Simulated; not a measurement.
Coulomb parameter of the 5d shell of neutral platinum in the model configuration [Xe] 4f14 5d9 6s1, as a second difference U = [E(n + 0.5) + E(n - 0.5) - 2 E(n)] / (0.5)^2 with all orbitals relaxed. "Bare": the charge of the atom changes with n. "Screened": the 6s shell takes up the change at fixed total charge, which measures U(5d,5d) + U(6s,6s) - 2 U(5d,6s). Calculated with a radial shooting solver on a logarithmic mesh with Libxc functionals: Dirac Kohn-Sham, PBE, spin-unpolarised, spherical densities, finite nucleus; open shells are shared between the two j in proportion to 2j + 1; Fermi nuclear charge, rms radius 5.427 fm. Estimate both.

Answer. U(bare) = 9.315 eV, U(screened by 6s) = 0.983 eV. The step up makes a negative ion, whose loosely bound charge lowers the bare value.

Run times: 5 timed runs behind this needed 0.16 to 0.17 s of wall time each (median 0.16 s), on one thread (processor not recorded).
